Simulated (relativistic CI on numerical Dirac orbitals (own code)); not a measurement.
Radial Dirac CI calculation of Hf65+.

Command:

```sh
python run_levels.py task.json out
```

Input:

```
atom Hf  Z=72  charge=65  electrons=7
nucleus A=180  rms_radius_fm=5.3470
hamiltonian dirac-coulomb  breit=on  qed=on  c_scale=10
orbitals kli  potential=per-configuration
slater_scale 1
correlation none
mixing on
grid step=0.0125 r_max=2.1
scf mixing=0.4 start=green max_iterations=150 tolerance=2e-08 node_fill=0.05
configurations
  [He] 2s2 2p3
  [He] 2s 2p4
  [He] 2p5
end
```

Output:

```
SCF 1: [He] 2s2 2p3
 iter      energy (Ha)   residual   last orbital (Ha)
    1     -8112.949486   2.57e+00   -635.03499
    2     -8116.299880   1.54e+00   -608.34167
    3     -8118.153481   1.79e-02   -569.78413
    4     -8118.153974   1.33e-03   -569.95448
    5     -8118.153973   1.96e-05   -569.93867
    6     -8118.153973   2.25e-06   -569.93852
    7     -8118.153973   4.30e-08   -569.93851
    8     -8118.153973   1.99e-09   -569.93851
SCF 2: [He] 2s 2p4
 iter      energy (Ha)   residual   last orbital (Ha)
    1     -8101.934418   2.64e+00   -635.03499
    2     -8105.636341   1.58e+00   -607.57576
    3     -8107.680364   1.76e-02   -568.04489
    4     -8107.680937   1.77e-03   -568.20432
    5     -8107.680935   2.92e-05   -568.16016
    6     -8107.680935   4.04e-06   -568.16090
    7     -8107.680935   3.36e-08   -568.16087
    8     -8107.680935   5.40e-09   -568.16087
SCF 3: [He] 2p5
 iter      energy (Ha)   residual   last orbital (Ha)
    1     -8088.752384   2.71e+00   -635.03499
    2     -8092.872098   1.62e+00   -606.81203
    3     -8095.138102   2.02e-02   -566.25175
    4     -8095.139092   2.86e-03   -566.45715
    5     -8095.139083   1.28e-05   -566.39528
    6     -8095.139084   3.15e-06   -566.39564
    7     -8095.139084   2.53e-08   -566.39558
    8     -8095.139084   1.63e-09   -566.39558
orbital energies (Ha): 1s -2460.7248  2s -579.6440  2p1/2 -570.3341  2p3/2 -569.9385
configuration averages (Ha): Dirac-Coulomb, Breit, QED
  2s2 2p3                      -8118.153973    0.081270    4.679790
  2s 2p4                       -8107.680935    0.083220    4.494058
  2p5                          -8095.139083    0.085972    4.308731
levels: no., configuration, term, J, E (cm-1), weight
   1 2s2 2p3                4S*  3/2              0.0  0.99
   2 2s2 2p3                2D*  3/2         465406.9  0.94
   3 2s2 2p3                2D*  5/2         480830.1  1.00
   4 2s2 2p3                2P*  1/2         713537.4  0.98
   5 2s2 2p3                2P*  3/2         732698.6  0.92
   6 2s 2p4                 4P   5/2        2096140.6  1.00
   7 2s 2p4                 4P   3/2        2146071.4  1.00
   8 2s 2p4                 4P   1/2        2171877.8  1.00
   9 2s 2p4                 2D   3/2        2896384.1  1.00
  10 2s 2p4                 2D   5/2        2900037.2  1.00
  11 2s 2p4                 2S   1/2        3364715.8  0.92
  12 2s 2p4                 2P   3/2        3471406.3  1.00
  13 2s 2p4                 2P   1/2        3540751.5  0.92
  14 2p5                    2P*  3/2        5511005.4  0.98
lowest total energy -8115.586111 Ha
end: converged
```

Against the reference input this run has: speed of light × 10. The reference run ends at -8744.452775 Ha with Breit and QED terms. With a changed speed of light or nuclear radius the levels are not those of the real ion, and the QED model is not rescaled.
